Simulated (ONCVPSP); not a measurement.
Ti (Z = 22): ONCV pseudisation with PBE, scalar-relativistic reference atom.

The input file (ONCVPSP 4.0.1):

```
# ATOM AND REFERENCE CONFIGURATION
# atsym  z   nc   nv     iexc    psfile
  Ti 22.00    4    3        4      upf
#
#   n    l    f
    1    0    2.00
    2    0    2.00
    2    1    6.00
    3    0    2.00
    3    1    6.00
    3    2    2.00
    4    0    2.00
#
# PSEUDOPOTENTIAL AND OPTIMIZATION
# lmax
    2
#
#   l,   rc,      ep,       ncon, nbas, qcut
    0    3.00    0.00    3    6    2.30
    1    1.50    0.00    3    7   11.30
    2    2.00    0.00    4    9    8.60
#
# LOCAL POTENTIAL
# lloc, lpopt,  rc(5),   dvloc0
    4    5    1.20    6.00
#
# VANDERBILT-KLEINMAN-BYLANDER PROJECTORs
# l, nproj, debl
    0    2    1.30
    1    3    2.10
    2    2    2.20
#
# MODEL CORE CHARGE
# icmod, fcfact, rcfact
    0    0.00    0.00
#
# LOG DERIVATIVE ANALYSIS
# epsh1, epsh2, depsh
   -3.00    5.00    0.02
#
# OUTPUT GRID
# rlmax, drl
    6.00    0.01
#
# TEST CONFIGURATIONS
# ncnf
    4
# nvcnf
#   n    l    f
    3
    3    1    6.00
    3    2    2.00
    4    0    1.00
#
    3
    3    1    6.00
    3    2    2.00
    4    0    0.00
#
    3
    3    1    6.00
    3    2    1.00
    4    0    0.00
#
    3
    3    1    5.00
    3    2    2.00
    4    0    2.00
#
```

Command:

```bash
oncvpsp.x < Ti.dat > Ti.out
```

The program printed (shortened: citation, most of the input echo, consistency checks and plot data are left out):

```
ONCVPSP  (Optimized Norm-Conservinng Vanderbilt PSeudopotential)
scalar-relativistic version 4.0.1

#   n    l    f        energy (Ha)
    1    0    2.00    -1.7892815E+02
    2    0    2.00    -1.9732061E+01
    2    1    6.00    -1.6326222E+01
    3    0    2.00    -2.3017400E+00
    3    1    6.00    -1.4281096E+00
    3    2    2.00    -1.5651097E-01
    4    0    2.00    -1.6415853E-01

Reference configufation results
  iterations    22
  all-electron total energy (Ha)   -8.53564434D+02

Begin loop to  construct optimized pseudo wave functions
and semi-local pseudopoentials for all angular momenta

   Wellstate for l =  0  n =  6
     eigenvalue =   1.1358
     asymptotic potential =   1.6358
     half-point radius =  5.8427

Calculating optimized projector #   1

 for l=   0

    Fraction of norm inside rc  0.390800
    Optimizing pswf for qcut=   2.30 a_B^-1,  ecut=   2.65 Ha
    Residual kinetic energy error=  3.34D-04 Ha

    Energy error per electron        Cutoff
         Ha          eV             Ha
         0.01000     0.27211        1.23
         0.00100     0.02721        2.29
         0.00010     0.00272        5.66
         0.00001     0.00027       12.29

Calculating optimized projector #   2

 for l=   0

    Fraction of norm inside rc  0.166808
    Optimizing pswf for qcut=   2.30 a_B^-1,  ecut=   2.65 Ha
    Residual kinetic energy error=  2.32D-02 Ha

    Energy error per electron        Cutoff
         Ha          eV             Ha
         0.01000     0.27211        2.92
         0.00100     0.02721        7.23
         0.00010     0.00272       13.40
         0.00001     0.00027       18.69

   Wellstate for l =  1  n =  5
     eigenvalue =   0.6719
     asymptotic potential =   1.1719
     half-point radius =  5.5687

   Wellstate for l =  1  n =  5
     eigenvalue =   2.7719
     asymptotic potential =   3.2719
     half-point radius =  2.7633

Calculating optimized projector #   1

 for l=   1

    Fraction of norm inside rc  0.841852
    Optimizing pswf for qcut=  11.31 a_B^-1,  ecut=  63.91 Ha
    Residual kinetic energy error=  3.56D-09 Ha

    Energy error per electron        Cutoff
         Ha          eV             Ha
         0.01000     0.27211       14.64
         0.00100     0.02721       19.26
         0.00010     0.00272       36.73
         0.00001     0.00027       45.82

Calculating optimized projector #   2

 for l=   1

    Fraction of norm inside rc  0.043657
    Optimizing pswf for qcut=  11.31 a_B^-1,  ecut=  63.91 Ha
    Residual kinetic energy error=  8.48D-10 Ha

    Energy error per electron        Cutoff
         Ha          eV             Ha
         0.01000     0.27211       11.53
         0.00100     0.02721       16.31
         0.00010     0.00272       20.96
         0.00001     0.00027       39.33

Calculating optimized projector #   3

 for l=   1

    Fraction of norm inside rc  0.112515
    Optimizing pswf for qcut=  11.31 a_B^-1,  ecut=  63.91 Ha
    Residual kinetic energy error=  2.89D-09 Ha

    Energy error per electron        Cutoff
         Ha          eV             Ha
         0.01000     0.27211       15.12
         0.00100     0.02721       20.07
         0.00010     0.00272       35.27
         0.00001     0.00027       45.09

   Wellstate for l =  2  n =  5
     eigenvalue =   2.0435
     asymptotic potential =   2.5435
     half-point radius =  3.6418

Calculating optimized projector #   1

 for l=   2

    Fraction of norm inside rc  0.740502
    Optimizing pswf for qcut=   8.61 a_B^-1,  ecut=  37.05 Ha
    Residual kinetic energy error=  1.40D-07 Ha

    Energy error per electron        Cutoff
         Ha          eV             Ha
         0.01000     0.27211       20.67
         0.00100     0.02721       25.37
         0.00010     0.00272       29.12
         0.00001     0.00027       32.23

Calculating optimized projector #   2

 for l=   2

    Fraction of norm inside rc  0.221052
    Optimizing pswf for qcut=   8.61 a_B^-1,  ecut=  37.05 Ha
    Residual kinetic energy error=  3.55D-06 Ha

    Energy error per electron        Cutoff
         Ha          eV             Ha
         0.01000     0.27211       23.67
         0.00100     0.02721       28.72
         0.00010     0.00272       32.53
         0.00001     0.00027       35.51

Construct Vanderbilt / Kleinmman-Bylander projectors

B matrix Hermiticity error, ll=   0
   1   2   -3.5925E-05

  Orthonormal projector coefficients  3.6489E+00  4.8343E-01

B matrix Hermiticity error, ll=   1
   1   2   -1.3774E-04
   1   3   -3.8730E-04
   2   3   -7.5693E-05

  Orthonormal projector coefficients -2.7391E+00 -7.3805E-01  5.1103E-01

B matrix Hermiticity error, ll=   2
   1   2   -1.0830E-04

  Orthonormal projector coefficients -6.3803E+00 -1.3219E+00

Pseudoatom total energy  -37.439803

Diagnostic tests using Vanderbilt-Kleinman-Bylander pseudopotentials
  1 or more projectors used as specified by nproj input data

   l    rcore       rmatch      e in        delta e   norm test  slope test

   0   3.0003182   3.0914144  -0.1641585   0.0000105   1.0000275   1.0005850
   0   3.0003182   3.0914144   1.1358415   0.0000184   1.0004493   1.0004493

   1   1.5079937   1.5537797  -1.4281096  -0.0000161   1.0001109   1.0001165
   1   1.5079937   1.5537797   0.6718904   0.0000074   1.0002285   1.0002285
   1   1.5079937   1.5537797   2.7718904   0.0001133   1.0002497   1.0002497

   2   2.0095676   2.0705824  -0.1565110  -0.0000006   1.0000378   1.0000410
   2   2.0095676   2.0705824   2.0434890   0.0000275   1.0000731   1.0000731

 Testing for bound ghosts
   n   l    E NL Schr. Eq   E Basis Diag.   E Cutoff

   1   0       -0.164148       -0.162731     13.89

   2   1       -1.428126       -1.428049    133.35

   3   2       -0.156512       -0.154474    109.75

 Testing for highly-localized positive-energy ghosts
       l    <radius>/rc     E Basis Diag.   E Cutoff

       0        0.216914        1.191681     13.89  WARNING - GHOST(+)

Test configuration 0

   n   l     f        eae           eps        diff
   1   0  2.0000 -178.92814636
   2   0  2.0000  -19.73206107
   2   1  6.0000  -16.32622220
   3   0  2.0000   -2.30174004
   3   1  6.0000   -1.42810959   -1.42812567   -1.61D-05
   3   2  2.0000   -0.15651097   -0.15651155   -5.74D-07
   4   0  2.0000   -0.16415853   -0.16414805    1.05D-05

    Total energies and differences
      AE_ref= -8.53564434D+02  AE_tst= -8.53564434D+02  dif=  0.00D+00
      PS_ref= -3.74398026D+01  PS_tst= -3.74398026D+01  dif=  2.63D-13
      PSP excitation error= -2.63D-13

Test configuration 1

   n   l     f        eae           eps        diff
   1   0  2.0000 -179.19977875
   2   0  2.0000  -19.99822907
   2   1  6.0000  -16.59286259
   3   0  2.0000   -2.56945398
   3   1  6.0000   -1.69605428   -1.69422435    1.83D-03
   3   2  2.0000   -0.41776036   -0.41709394    6.66D-04
   4   0  1.0000   -0.38038938   -0.38052522   -1.36D-04

    Total energies and differences
      AE_ref= -8.53564434D+02  AE_tst= -8.53294436D+02  dif=  2.70D-01
      PS_ref= -3.74398026D+01  PS_tst= -3.71697147D+01  dif=  2.70D-01
      PSP excitation error= -8.96D-05

Test configuration 2

   n   l     f        eae           eps        diff
   1   0  2.0000 -179.52514372
   2   0  2.0000  -20.31618171
   2   1  6.0000  -16.91144416
   3   0  2.0000   -2.88664728
   3   1  6.0000   -2.01257144   -2.00769310    4.88D-03
   3   2  2.0000   -0.72322626   -0.72105537    2.17D-03

    Total energies and differences
      AE_ref= -8.53564434D+02  AE_tst= -8.52795674D+02  dif=  7.69D-01
      PS_ref= -3.74398026D+01  PS_tst= -3.66708821D+01  dif=  7.69D-01
      PSP excitation error= -1.61D-04

Test configuration 3

   n   l     f        eae           eps        diff
   1   0  2.0000 -180.15988853
   2   0  2.0000  -20.98142276
   2   1  6.0000  -17.57409133
   3   0  2.0000   -3.49278910
   3   1  6.0000   -2.60632768   -2.59742814    8.90D-03
   3   2  1.0000   -1.27486526   -1.26299177    1.19D-02

    Total energies and differences
      AE_ref= -8.53564434D+02  AE_tst= -8.51805360D+02  dif=  1.76D+00
      PS_ref= -3.74398026D+01  PS_tst= -3.56867169D+01  dif=  1.75D+00
      PSP excitation error=  5.99D-03

Test configuration 4

   n   l     f        eae           eps        diff
   1   0  2.0000 -179.59365475
   2   0  2.0000  -20.34147757
   2   1  6.0000  -16.94215204
   3   0  2.0000   -2.82614992
   3   1  5.0000   -1.94101153   -1.95245480   -1.14D-02
   3   2  2.0000   -0.61986465   -0.62080126   -9.37D-04
   4   0  2.0000   -0.44530695   -0.44288237    2.42D-03

    Total energies and differences
      AE_ref= -8.53564434D+02  AE_tst= -8.51890271D+02  dif=  1.67D+00
      PS_ref= -3.74398026D+01  PS_tst= -3.57594245D+01  dif=  1.68D+00
      PSP excitation error= -6.21D-03
```

The run took about 3.7 s on one core of a shared server CPU.
